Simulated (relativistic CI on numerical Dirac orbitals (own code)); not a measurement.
Radial Dirac CI calculation of Ir7+: levels, rates and radial parameters.

Command:

```sh
python run_levels.py task.json out
```

Input:

```
atom Ir  Z=77  charge=7  electrons=70
nucleus A=193  rms_radius_fm=5.4032
hamiltonian dirac-coulomb  breit=on  qed=on  c_scale=1
orbitals kli  potential=per-configuration
slater_scale 1
correlation none
mixing on
configurations
  [Xe] 4f14 5d2
  [Xe] 4f14 5d 6s
  [Xe] 4f14 6s2
  [Xe] 4f14 5d 5f
  [Xe] 4f14 5d 6p
  [Kr] 4d10 4f14 5s2 5p5 5d3
  [Xe] 4f14 6s 6p
  [Xe] 4f14 5d 5g
  [Xe] 4f14 5f2
  [Xe] 4f14 5f 6s
  [Xe] 4f14 6p2
  [Kr] 4d10 4f14 5s2 5p4 5d4
  [Xe] 4f14 5d 6d
  [Xe] 4f14 5d 7s
  [Xe] 4f14 5f 6p
  [Kr] 4d10 4f14 5s 5p6 5d3
  [Kr] 4d10 4f14 5s2 5p5 5d2 5f
  [Xe] 4f14 5g2
  [Xe] 4f14 5d 7p
  [Xe] 4f12 5d4
  [Xe] 4f14 5g 6s
  [Xe] 4f14 5d 6f
  [Xe] 4f13 5d3
  [Kr] 4d10 4f14 5s2 5p5 5d 6s2
  [Xe] 4f14 5d 7d
  [Xe] 4f14 5d 8s
  [Kr] 4d10 4f14 5s2 5p5 5d2 6s
  [Kr] 4d10 4f14 5s2 5p5 5d2 5g
  [Xe] 4f14 5g 6p
  [Xe] 4f14 5d 8p
  [Xe] 4f13 5d 6s2
  [Kr] 4d10 4f14 5s2 5p5 5d 6s 6p
  [Xe] 4f14 5f 5g
  [Xe] 4f13 5d2 6s
  [Kr] 4d10 4f14 5s2 5p5 5d2 6p
  [Kr] 4d10 4f14 5s 5p6 5d2 5f
  [Xe] 4f13 5d 6s 6p
  [Kr] 4d10 4f14 5s2 5p5 5d 5f 6s
  [Kr] 4d10 4f14 5s2 5p5 5d 6p2
  [Kr] 4d10 4f14 5p6 5d4
end
```

Hardware: one thread of Neoverse-V1, on a shared host. Rates were computed among at most 60 levels.

Problem. How large is the problem, and how long does it take?

Solution. 5499 determinants at the lowest M give 5499 levels; 389 SCF iterations in all; about 9.7 s of CPU and 0.24 GiB at the peak.
